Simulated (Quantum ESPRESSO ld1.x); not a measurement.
Lr+, configuration [Xe] 4f14 5d10 5f14 6p6 7s2 6d2 (not the ground configuration). All-electron calculation, Dirac Kohn-Sham, relativistic LDA (MacDonald-Vosko exchange, VWN5 correlation), spin-unpolarised, spherical densities, point nucleus; open shells fill j = l - 1/2 first. Program: ld1.x of Quantum ESPRESSO 7.5.

Unscreened Slater integrals over Kohn-Sham orbitals (eV). Large and small components are both included. Empty in this configuration: 6d5/2, 7p1/2, 7p3/2.

\begin{tabular}{lr}
integral & value \\ \hline
F0(7p3/2,7p3/2) & 5.6629 \\
F2(7p3/2,7p3/2) & 3.1122 \\
F0(7p3/2,7p1/2) & 6.1058 \\
G2(7p3/2,7p1/2) & 3.0579 \\
F0(7p3/2,6d5/2) & 6.7644 \\
F2(7p3/2,6d5/2) & 2.5524 \\
G1(7p3/2,6d5/2) & 1.5562 \\
G3(7p3/2,6d5/2) & 1.1679 \\
F0(7p3/2,6d3/2) & 6.8348 \\
F2(7p3/2,6d3/2) & 2.4193 \\
G1(7p3/2,6d3/2) & 1.2732 \\
G3(7p3/2,6d3/2) & 0.99645 \\
F0(7p3/2,7s1/2) & 6.4931 \\
G1(7p3/2,7s1/2) & 3.1236 \\
F0(7p1/2,7p1/2) & 6.7387 \\
F0(7p1/2,6d5/2) & 7.7873 \\
G3(7p1/2,6d5/2) & 2.0205 \\
F0(7p1/2,6d3/2) & 7.8995 \\
G1(7p1/2,6d3/2) & 2.5738 \\
F0(7p1/2,7s1/2) & 7.3367 \\
G1(7p1/2,7s1/2) & 4.7872 \\
F0(6d5/2,6d5/2) & 10.291 \\
F2(6d5/2,6d5/2) & 5.3678 \\
F4(6d5/2,6d5/2) & 3.5357 \\
F0(6d5/2,6d3/2) & 10.617 \\
F2(6d5/2,6d3/2) & 5.5275 \\
G2(6d5/2,6d3/2) & 5.5079 \\
G4(6d5/2,6d3/2) & 3.6330 \\
F0(6d5/2,7s1/2) & 8.9570 \\
G2(6d5/2,7s1/2) & 3.6239 \\
F0(6d3/2,6d3/2) & 10.980 \\
F2(6d3/2,6d3/2) & 5.7409 \\
F0(6d3/2,7s1/2) & 9.1408 \\
G2(6d3/2,7s1/2) & 3.3527 \\
F0(7s1/2,7s1/2) & 8.2023 \\
\end{tabular}

The run behind this took 1.4 s (wall time) on one thread (processor not recorded).
